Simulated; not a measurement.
Program: an electronic-structure code. Geometries: PBE0-D4/def2-TZVP. ΔE: electronic, gas phase. CBS: MP2 limit from def2 TZ/QZ plus the TZ coupled-cluster correction, frozen cores. Functionals use def2-TZVPP. B3LYP here is the variant with VWN-RPA as its local correlation; programs differ in this. One conformer a species, not always the lowest.

Reaction (ligand exchange at the Si–C bond): `CC(C)([SiH3])S` + `C1NCS1` → `[SiH3]N1CSC1` + `CC(C)S`

```
             level  ΔE (kJ/mol)  difference from CCSD(T)/CBS
          B3LYP-D4        -64.5                         -6.9
           ωB97X-V        -59.5                         -1.9
              PBE0        -58.9                         -1.3
     HF/def2-TZVPP        -80.5                        -22.9
   CCSD/def2-TZVPP        -61.6                         -4.0
CCSD(T)/def2-TZVPP        -58.0                         -0.4
    MP2/def2-QZVPP        -57.8                         -0.2
SCS-MP2/def2-QZVPP        -62.6                         -5.0
      HF/CBS(def2)        -81.7                        -24.1
    CCSD/CBS(def2)        -61.2                         -3.6
       CCSD(T)/CBS        -57.6                            0
```

Largest T1 diagnostic among the species: 0.011.

In def2-TZVPP, CCSD(T) changes the Hartree–Fock value by +22.5 kJ/mol (the triples alone add +3.6 kJ/mol) and MP2 changes it by +22.8 kJ/mol. The D4 term adds +5.3 kJ/mol with B3LYP and +2.7 kJ/mol with PBE0; it sums over pairs of atoms, weighted by their polarisabilities, and B3LYP, whose exchange is more repulsive, gets the larger term.

CCSD(T)/CBS has its own doubt, a few kJ/mol and more with outer-core shells, so smaller differences from it don't rank the levels.

Wall-clock times of runs on species here (9 to 15 atoms): PBE0-D4/def2-TZVPP single point (4 runs), 1.8 to 4.2 s each on 2 to 4 threads, plus one NVIDIA H100 GPU for one of the runs; PBE0-D4/def2-TZVP vibrational analysis (2 runs), 72 to 93 s each on 2 to 4 threads. They ran on various AMD EPYC, Arm Neoverse and Intel Xeon processors (where recorded). Some hosts and some GPUs were shared, and the program was a development build.
